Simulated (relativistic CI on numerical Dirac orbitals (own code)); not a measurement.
Energy levels of Sg¹⁶⁺

Method of calculation: Dirac-Coulomb-Breit CI, separate exchange-only KLI orbitals for each configuration, model QED (radiative potential, 1s self-energy scaled to tabulated hydrogen-like ionisation energies), unscaled Slater integrals (own radial code, finite nucleus).

Configuration list (outside the closed core [Xe] 4f14 5d10 6p6): 5f4 6s2, 5f6, 5f5 6s, 5f3 6s2 5g, 5f2 6s2 6d2, 5f3 6s2 6d, 5f3 6s2 7s, 5f3 6s2 6f, 5f2 6s2 7s2, 5f4 7s2. Levels of other configurations are missing.

```
No.  Configuration  Term   J   E (eV)   %  Landé g  jj configuration (%)
 41        5f4 6s2    3M  10  13.8060  63    1.061  5f5/2^2 5f7/2^2 (88)
 42        5f4 6s2    3H   4  13.9318  31    1.053  5f5/2^2 5f7/2^2 (69)
 43        5f4 6s2    3K   7  13.9554  60    1.029    5f5/2 5f7/2^3 (85)
 44        5f4 6s2    3H   4  14.1909  46    1.010  5f5/2^2 5f7/2^2 (72)
 45        5f4 6s2    3K   6  14.1938  42    1.076  5f5/2^2 5f7/2^2 (72)
 46        5f4 6s2    5I   8  14.5134  38    1.078    5f5/2 5f7/2^3 (75)
 47        5f4 6s2    3H   5  14.6875  54    1.080  5f5/2^2 5f7/2^2 (78)
 48        5f4 6s2    3G   4  14.7213  50    1.078  5f5/2^2 5f7/2^2 (64)
 49        5f4 6s2    3F   3  14.7603  42    1.024  5f5/2^2 5f7/2^2 (74)
 50        5f4 6s2    3I   5  14.9501  38    1.016  5f5/2^2 5f7/2^2 (51)
 51        5f4 6s2    3F   2  15.3852  44    0.997  5f5/2^2 5f7/2^2 (68)
 52        5f4 6s2    3G   3  15.4845  33    1.085  5f5/2^2 5f7/2^2 (62)
 53        5f4 6s2    5D   0  15.8901  47           5f5/2^2 5f7/2^2 (83)
 54        5f4 6s2    1L   8  16.0050  53    1.057  5f5/2^2 5f7/2^2 (97)
 55        5f4 6s2    3D   1  16.2222  54    0.780    5f5/2 5f7/2^3 (97)
 56        5f4 6s2    3K   7  16.3069  66    1.054  5f5/2^2 5f7/2^2 (95)
 57        5f4 6s2    3F   3  16.3448  51    1.150    5f5/2 5f7/2^3 (78)
 58        5f4 6s2    3L   9  16.3778  69    1.079    5f5/2 5f7/2^3 (99)
 59        5f4 6s2    3P   2  16.3799  36    1.196    5f5/2 5f7/2^3 (80)
 60        5f4 6s2    3G   4  16.4548  55    1.020    5f5/2 5f7/2^3 (57)
 61        5f4 6s2    3H   6  16.5249  50    1.092    5f5/2 5f7/2^3 (63)
 62        5f4 6s2    3H   5  16.7702  46    1.067  5f5/2^2 5f7/2^2 (54)
 63        5f4 6s2    3G   5  16.9529  28    1.079    5f5/2 5f7/2^3 (67)
 64        5f4 6s2    1G   4  17.0114  32    1.052  5f5/2^2 5f7/2^2 (52)
 65        5f4 6s2    3F   3  17.3416  49    1.130  5f5/2^2 5f7/2^2 (56)
 66        5f4 6s2    3H   6  17.4281  34    1.060  5f5/2^2 5f7/2^2 (57)
 67        5f4 6s2    1D   2  17.8046  28    1.083  5f5/2^2 5f7/2^2 (47)
 68        5f4 6s2    1K   7  17.8920  49    1.055    5f5/2 5f7/2^3 (93)
 69        5f4 6s2    3P   1  18.1144  61    1.277  5f5/2^2 5f7/2^2 (74)
 70        5f4 6s2    3F   4  18.2967  32    1.137    5f5/2 5f7/2^3 (59)
```

Energies count from the lowest computed level. Filled j subshells are mostly left out of the jj labels.

The mean weight of the leading LS term, summed over parents, in these 30 levels is 46 %, and that of the leading jj configuration (from the same eigenvectors) 72 %, so jj coupling describes them better and the LS labels are nominal.

At this charge energies of transitions that change n are usually good to better than 1 %, and those within a shell (Δn = 0) to a few per cent. Terms inside the open d or f shell come out 10 to 20 % too wide with unscaled integrals.

LS names give the leading component of a level, which can be under half, so a name can repeat, a term be missing and a line seem to break the LS rules.

The calculation behind this needed 4.6 s (wall time) on one thread (processor not recorded).
